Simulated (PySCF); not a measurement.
Order these species by their calculated properties.

Species are written as SMILES; each is one conformer at its optimised geometry, gas phase, non-relativistic unless stated. Electronic properties by PySCF.

The conformers computed, where there is a choice (atom-mapped SMILES and torsion angles):
- `[N:1]#[C:2][C@@H:3]1[CH:4]=[C:5]1[N:6]([SiH3:7])[SiH3:8]`: C4–C5–N6–Si7 3°
- `[H]/[N:5]=[CH:4]\[C:3]([C:2]#[N:1])=[CH:6]\[SiH2:7][SiH3:8]`: C2–C3–C4–N5 3°, C3–C6–Si7–Si8 77°
- `[CH3:1][CH2:2][CH2:3][C@@H:4]([F:5])[SiH2:6][OH:7]`: C1–C2–C3–C4 180°, C2–C3–C4–F5 64°, C3–C4–Si6–O7 -65°, H–O7–Si6–C4 -45°
- `[CH3:1][SiH2:2][C:3]([SiH3:4])([C:5]#[N:6])[C:7]#[N:8]`: C1–Si2–C3–Si4 61°
- `[CH2:1]=[CH:2][C@@H:3]1[SiH2:4][NH:5][Si@H:6]1[C:7]#[N:8]`: C1–C2–C3–Si4 -130°
- `[CH2:1]=[N:2][SiH2:3][SiH2:4]/[CH:5]=[CH:6]\[C:7]#[N:8]`: C1–N2–Si3–Si4 109°, N2–Si3–Si4–C5 -3°, Si3–Si4–C5–C6 -63°

The conformers of `C=C1C[SiH2]N[Si@@H]1C#N` and `CC1=C[SiH2]N[Si@H]1C#N` aren't listed.

Question: Rank by dipole moment, lowest first (CAM-B3LYP/def2-SVPD at GFN2-xTB geometries).
A. `[C@@H](CCC)([SiH2]O)F`
B. `C[SiH2]C([SiH3])(C#N)C#N`
C. `[H]/N=C\C(C#N)=C\[SiH2][SiH3]`
D. `C=C[C@@H]1[SiH2]N[Si@H]1C#N`
E. `C=N[SiH2][SiH2]/C=C\C#N`
F. `N#C[C@@H]1C=C1N([SiH3])[SiH3]`

Answer: A (1.12 D), E (2.40 D), D (3.81 D), C (3.98 D), F (5.05 D), B (5.31 D).

Question: By how much do the two ends of that ranking differ?

Answer: By 4.19 D, between `C[SiH2]C([SiH3])(C#N)C#N` and `CCC[C@@H](F)[SiH2]O`.

Question: Rank by lowest triplet excitation (Tamm–Dancoff), lowest first (TDA CAM-B3LYP/def2-SVPD at GFN2-xTB geometries).
A. `C=C1C[SiH2]N[Si@@H]1C#N`
B. `[H]/N=C\C(C#N)=C\[SiH2][SiH3]`
C. `C=C[C@@H]1[SiH2]N[Si@H]1C#N`
D. `[SiH2](C)C([SiH3])(C#N)C#N`
E. `C=N[SiH2][SiH2]/C=C\C#N`
F. `CCC[C@@H](F)[SiH2]O`

Answer: B (3.14 eV), E (3.44 eV), A (4.10 eV), C (4.22 eV), D (6.20 eV), F (6.51 eV).

Question: By how much do the two ends of that ranking differ?

Answer: By 3.37 eV, between `CCC[C@@H](F)[SiH2]O` and `[H]/N=C\C(C#N)=C\[SiH2][SiH3]`.

Question: Rank by lowest singlet excitation, lowest first (TDDFT CAM-B3LYP/def2-SVPD at GFN2-xTB geometries).
A. `N#C[C@@H]1C=C1N([SiH3])[SiH3]`
B. `[H]/N=C\C(C#N)=C\[SiH2][SiH3]`
C. `C=N[SiH2][SiH2]/C=C\C#N`
D. `CCC[C@@H](F)[SiH2]O`
E. `C=C[C@@H]1[SiH2]N[Si@H]1C#N`
F. `C1=C([Si@H](C#N)N[SiH2]1)C`

Answer: C (4.01 eV), B (4.36 eV), E (5.39 eV), A (5.75 eV), F (6.13 eV), D (6.88 eV).

Question: By how much do the two ends of that ranking differ?

Answer: By 2.87 eV, between `CCC[C@@H](F)[SiH2]O` and `C=N[SiH2][SiH2]/C=C\C#N`.

Question: Rank by smallest rotational constant, highest first (GFN2-xTB).
A. `CCC[C@@H](F)[SiH2]O`
B. `C=C[C@@H]1[SiH2]N[Si@H]1C#N`
C. `[H]/N=C\C(C#N)=C\[SiH2][SiH3]`
D. `C[SiH2]C([SiH3])(C#N)C#N`

Answer: D (1.101 GHz), A (0.900 GHz), B (0.782 GHz), C (0.668 GHz).

Question: Rank by HOMO–LUMO gap, lowest first (CAM-B3LYP/def2-SVPD at GFN2-xTB geometries).
A. `C=N[SiH2][SiH2]/C=C\C#N`
B. `CCC[C@@H](F)[SiH2]O`
C. `[H]/N=C\C(C#N)=C\[SiH2][SiH3]`
D. `C=C[C@@H]1[SiH2]N[Si@H]1C#N`

Answer: A (7.55 eV), C (7.80 eV), D (8.12 eV), B (10.19 eV).

Question: By how much do the two ends of that ranking differ?

Answer: By 2.64 eV, between `CCC[C@@H](F)[SiH2]O` and `C=N[SiH2][SiH2]/C=C\C#N`.

Question: Rank by HOMO energy, lowest first (CAM-B3LYP/def2-SVPD at GFN2-xTB geometries).
A. `C=C1C[SiH2]N[Si@@H]1C#N`
B. `C[SiH2]C([SiH3])(C#N)C#N`
C. `N#C[C@@H]1C=C1N([SiH3])[SiH3]`
D. `N(/[H])=C/C(=C/[SiH2][SiH3])C#N`
E. `C=C[C@@H]1[SiH2]N[Si@H]1C#N`
F. `CC1=C[SiH2]N[Si@H]1C#N`

Answer: B (-10.12 eV), D (-9.39 eV), F (-9.15 eV), A (-9.04 eV), E (-8.40 eV), C (-8.20 eV).

Question: By how much do the two ends of that ranking differ?

Answer: By 1.92 eV, between `N#C[C@@H]1C=C1N([SiH3])[SiH3]` and `C[SiH2]C([SiH3])(C#N)C#N`.

Time and hardware: 8 timed runs behind this (TDDFT CAM-B3LYP/def2-SVPD; inputs of 16 to 18 atoms) needed 76 s to 1.9 min of wall time each (median 1.8 min), on one thread of Arm Neoverse N1 or Arm Neoverse V1. The hosts were shared with other jobs, which can slow a run.
